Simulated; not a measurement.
All-electron atom: the radium ion Ra4+ in [Hg] 6p4. Calculated with a radial shooting solver on a logarithmic mesh with Libxc functionals: scalar-relativistic Kohn-Sham, PBEsol, spin-polarised, spherical densities, point nucleus; open shells are filled with parallel spins first (spin-orbit coupling, left out, can overturn this in heavy ions).

Unscreened Slater integrals over Kohn-Sham orbitals (hartree). They are taken over the spin-up orbitals. Empty in this configuration: 5f.

| integral | value |
|---|---|
| F0(6p,6p) | 0.46527 |
| F2(6p,6p) | 0.25750 |
| F0(6p,6s) | 0.50154 |
| G1(6p,6s) | 0.31965 |
| F0(6p,5d) | 0.56182 |
| F2(6p,5d) | 0.19401 |
| G1(6p,5d) | 0.063174 |
| G3(6p,5d) | 0.059065 |
| F0(6p,5f) | 0.48830 |
| F2(6p,5f) | 0.24209 |
| G2(6p,5f) | 0.19311 |
| G4(6p,5f) | 0.13854 |
| F0(6s,6s) | 0.55340 |
| F0(6s,5d) | 0.64819 |
| G2(6s,5d) | 0.12092 |
| F0(6s,5f) | 0.53884 |
| G3(6s,5f) | 0.19614 |
| F0(5d,5d) | 0.90638 |
| F2(5d,5d) | 0.48035 |
| F4(5d,5d) | 0.32569 |
| F0(5d,5f) | 0.64510 |
| F2(5d,5f) | 0.27939 |
| F4(5d,5f) | 0.17155 |
| G1(5d,5f) | 0.30841 |
| G3(5d,5f) | 0.18808 |
| G5(5d,5f) | 0.13314 |
| F0(5f,5f) | 0.52847 |
| F2(5f,5f) | 0.26286 |
| F4(5f,5f) | 0.16970 |
| F6(5f,5f) | 0.12367 |

Derived for the open shells (J is the average intra-shell exchange parameter used in DFT+U). 6p: J = F2/5 = 0.05150 hartree.

Timing: the calculation behind this took 0.37 s (wall time) on one thread (processor not recorded).
